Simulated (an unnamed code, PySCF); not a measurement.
B(H)3(PH3) (BH6P), SMILES B.P (of its parts, which are bonded in the computed structure), neutral, multiplicity 1. Atoms are numbered in the order given.

```xyz
8

B      0.0000     0.0000     1.3665
H      0.0000     1.1711     1.6526
H     -1.0142    -0.5855     1.6526
H      1.0142    -0.5855     1.6526
P      0.0000     0.0000    -0.5632
H     -1.0758     0.6211    -1.2225
H      0.0000    -1.2422    -1.2225
H      1.0758     0.6211    -1.2225
```

Geometry: B3LYP-D3(BJ)/def2-TZVP. The isomer is the one that the SMILES or the coordinates give; other isomers of the formula were not compared.

Two levels are set side by side: PBE-D3(BJ)/def2-TZVP (unnamed code) and B3LYP-D3(BJ)/def2-TZVP (unnamed code). Each level has its own optimised geometry; the coordinates shown are those of the second. Frequencies come from the Hessian of PySCF at each geometry. Differences are taken from unrounded values.

```tsv
quantity	B3LYP-D3(BJ)
mean bond length (Å)	1.395
bond B1–P5 (Å)	1.930
bond B1–H2 (Å)	1.206
bond B1–H3 (Å)	1.206
bond B1–H4 (Å)	1.206
bond P5–H6 (Å)	1.406
bond P5–H7 (Å)	1.406
bond P5–H8 (Å)	1.406
highest harmonic wavenumber (cm⁻¹)	2528
mean harmonic wavenumber (cm⁻¹)	1380
zero-point energy (kcal/mol)	35.50
```

Q: What does PBE-D3(BJ) give, and how far is it from B3LYP-D3(BJ)? (The exact figures need the calculation; the answer reports its results.)

A: 
| quantity | PBE-D3(BJ) | PBE-D3(BJ) minus B3LYP-D3(BJ) |
|---|---|---|
| mean bond length (Å) | 1.402 | 0.007 |
| bond B1–P5 (Å) | 1.911 | -0.019 |
| bond B1–H2 (Å) | 1.215 | 0.009 |
| bond B1–H3 (Å) | 1.215 | 0.009 |
| bond B1–H4 (Å) | 1.215 | 0.009 |
| bond P5–H6 (Å) | 1.420 | 0.013 |
| bond P5–H7 (Å) | 1.420 | 0.013 |
| bond P5–H8 (Å) | 1.420 | 0.013 |
| highest harmonic wavenumber (cm⁻¹) | 2492 | -36 |
| mean harmonic wavenumber (cm⁻¹) | 1340 | -39 |
| zero-point energy (kcal/mol) | 34.49 | -1.01 |

GGA bonds tend to be longer and softer than those of functionals with exact exchange. Differences between two approximate levels are no errors against the true value.
